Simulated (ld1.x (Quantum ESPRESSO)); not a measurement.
## Pseudopotential generation for thulium: PAW, Wu–Cohen, scalar-relativistic.

* Element: Tm
* Generator: ld1.x (Quantum ESPRESSO) 7.5
* Type: PAW
* Functional: Wu–Cohen
* Relativity: scalar-relativistic
* Frozen core: [Kr] 4d10 5s2
* Valence charge: 21
* Reference configuration: 4f13 5p6 5d0 6s1 6p1
* Partial waves: 6s (bound): rcut 2.70, rcutus 2.95 bohr; 6s channel at 1.9 Ry: rcut 2.70, rcutus 2.95 bohr; 5p (bound): rcut 2.15, rcutus 2.75 bohr; 6p (bound): rcut 2.15, rcutus 2.75 bohr; 5d (bound, empty): rcut 2.30, rcutus 3.10 bohr; 5d channel at 0.75 Ry: rcut 2.30, rcutus 3.10 bohr; 4f (bound): rcut 0.90, rcutus 1.25 bohr; 4f channel at 0.15 Ry: rcut 0.90, rcutus 1.25 bohr
* Local potential: all-electron potential smoothed inside 1.65 bohr (lloc = -1)
* Core correction: Bessel-smoothed model core inside 0.70 bohr
* Augmentation charge: BESSEL, radius 0.65 bohr

All-electron outer shells of the reference configuration (Wu–Cohen, scalar-relativistic, ld1.x):

| shell | level (eV) | outermost node (bohr) | outermost maximum (bohr) |
| --- | --- | --- | --- |
| 4d | -173.09 | 0.24 | 0.50 |
| 5s | -55.03 | 0.59 | 1.10 |
| 5p | -28.54 | 0.63 | 1.26 |
| 6s | -4.74 | 1.49 | 3.29 |
| 4f | -4.68 | – | 0.50 |
| 5d | -1.86 | 0.72 | 2.02 |
| 6p | -1.78 | 1.83 | 4.61 |

Q: Does this generation succeed?

A: No. ld1.x (Quantum ESPRESSO) 7.5 stopped with "run_pseudo: Errors in PS-KS equation": the pseudo-atom solver did not find the valence states with the expected number of nodes, which is the usual sign of a ghost state. Before that it printed "Warning: n=1, l=0 expected 0 nodes, found 1".

The calculation behind this lasted 2.3 s of wall time on one thread (processor not recorded).
